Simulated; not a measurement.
The numbers below are computed, except where a source is named.
All-electron atom: Hf X in [Kr] 4d10 4f13 5s2 5p2 (the NIST ground configuration). Level of theory: Dirac Kohn-Sham, BLYP, spin-unpolarised, spherical densities, point nucleus; open shells are shared between the two j in proportion to 2j + 1 (a radial shooting solver on a logarithmic mesh with Libxc functionals).

Normalised radial functions P(r) = r R(r) (large component), r in bohr:

```
   r/bohr * 5p1/2, o 4f5/2, + 4f7/2 (the largest magnitude, 1.24, reaches the edge; | marks zero, & curves that meet)
 0.001802                             &
 0.002709                             &
 0.004107                             &*
 0.006176                             &*
 0.009287                             & *
  0.01397                             &  *
    0.021                             &    *
  0.03158                             &     *
   0.0475                             &     *
    0.072                             |&
   0.1083                       *     |   &
   0.1628                     *       |         &
   0.2448                             |  *               &
   0.3682                             |            *             &
   0.5537                             |*                         &
   0.8327         *                   |                  &
    1.262       *                     |       o+
    1.898                     *       | &
    2.854                            *&
```

5p1/2: eigenvalue -172.86 eV, 3 radial nodes at r = 0.0764, 0.227, 0.564 bohr, <r> = 1.13 bohr, 90 % of the charge inside 1.61 bohr. 4f5/2: eigenvalue -163.19 eV, 0 radial nodes, <r> = 0.615 bohr, 90 % of the charge inside 1.01 bohr. 4f7/2: eigenvalue -161.27 eV, 0 radial nodes, <r> = 0.623 bohr, 90 % of the charge inside 1.02 bohr.

Run time: the calculation behind this took 0.16 s (wall time) on one thread (processor not recorded).
